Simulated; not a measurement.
The californium ion Cf2+, configuration [Rn] 5f9.5 6d0.5 (fractional occupations, a model configuration).

Calculated with a radial shooting solver on a logarithmic mesh with Libxc functionals: non-relativistic Kohn-Sham, TASK exchange with Perdew-Wang LDA correlation, spin-polarised, spherical densities, point nucleus; open shells are filled with parallel spins first (spin-orbit coupling, left out, can overturn this in heavy ions); meta-GGA in the generalised Kohn-Sham scheme; relativity is left out, which matters for an element this heavy.

Energy parts (hartree):
total: -29818.9991
kinetic: 29811.2919
electron-nucleus: -70710.1932
Hartree: 11560.5350
exchange-correlation: -480.6328

Orbitals (lengths in bohr, moments of r in powers of bohr):
1s up: occ. 1; eigenvalue (hartree) -4213.890; <r^2> 0.0003181
1s down: occ. 1; eigenvalue (hartree) -4213.890; <r^2> 0.0003181
2s up: occ. 1; eigenvalue (hartree) -742.3377; <r^2> 0.004862
2s down: occ. 1; eigenvalue (hartree) -742.3342; <r^2> 0.004862
2p up: occ. 3; eigenvalue (hartree) -719.6499; <r^2> 0.003563
2p down: occ. 3; eigenvalue (hartree) -719.6476; <r^2> 0.003563
3s up: occ. 1; eigenvalue (hartree) -191.8640; <r^2> 0.02902
3s down: occ. 1; eigenvalue (hartree) -191.8196; <r^2> 0.02902
3p up: occ. 3; eigenvalue (hartree) -180.6228; <r^2> 0.02639
3p down: occ. 3; eigenvalue (hartree) -180.5817; <r^2> 0.02638
3d up: occ. 5; eigenvalue (hartree) -159.5620; <r^2> 0.01984
3d down: occ. 5; eigenvalue (hartree) -159.5309; <r^2> 0.01984
4s up: occ. 1; eigenvalue (hartree) -50.56445; <r^2> 0.1275
4s down: occ. 1; eigenvalue (hartree) -50.54869; <r^2> 0.1274
4p up: occ. 3; eigenvalue (hartree) -45.23815; <r^2> 0.1270
4p down: occ. 3; eigenvalue (hartree) -45.22063; <r^2> 0.1270
4d up: occ. 5; eigenvalue (hartree) -35.25972; <r^2> 0.1240
4d down: occ. 5; eigenvalue (hartree) -35.23728; <r^2> 0.1240
4f up: occ. 7; eigenvalue (hartree) -21.34155; <r^2> 0.1123
4f down: occ. 7; eigenvalue (hartree) -21.30460; <r^2> 0.1122
5s up: occ. 1; eigenvalue (hartree) -11.58090; <r^2> 0.5248
5s down: occ. 1; eigenvalue (hartree) -11.44992; <r^2> 0.5229
5p up: occ. 3; eigenvalue (hartree) -9.41867; <r^2> 0.5663
5p down: occ. 3; eigenvalue (hartree) -9.27976; <r^2> 0.5642
5d up: occ. 5; eigenvalue (hartree) -5.58047; <r^2> 0.6863
5d down: occ. 5; eigenvalue (hartree) -5.42583; <r^2> 0.6842
5f up: occ. 7; eigenvalue (hartree) -1.07171; <r^2> 1.326
5f down: occ. 2.5; eigenvalue (hartree) -0.90951; <r^2> 1.385
6s up: occ. 1; eigenvalue (hartree) -2.05616; <r^2> 2.657
6s down: occ. 1; eigenvalue (hartree) -1.95418; <r^2> 2.746
6p up: occ. 3; eigenvalue (hartree) -1.42976; <r^2> 3.288
6p down: occ. 3; eigenvalue (hartree) -1.34430; <r^2> 3.411
6d up: occ. 0.5; eigenvalue (hartree) -0.51083; <r^2> 6.467

The highest occupied level is 6d up at -13.900 eV. The electron density at the nucleus is 6.804e+05 e/bohr^3. Virial ratio -V/T = 2.00026. Spin moment in Bohr magnetons: 5. The spin density at the nucleus is 0.203 e/bohr^3 (1s 0.005, 2s -0.446, 3s -1.217, 4s 0.374, 5s -3.997, 6s 5.484). Summed over all electrons, <r^2> = 57.05 bohr^2, which gives a Langevin (diamagnetic) susceptibility term of -45.2 x 10^-6 cm^3/mol. The density falls to 0.001 e/bohr^3 at r = 3.64 bohr.

Empty levels of this run are not shown, since the potential may be unsettled where no density lies.

Timing: the calculation behind this took 0.22 s on one thread (processor not recorded).
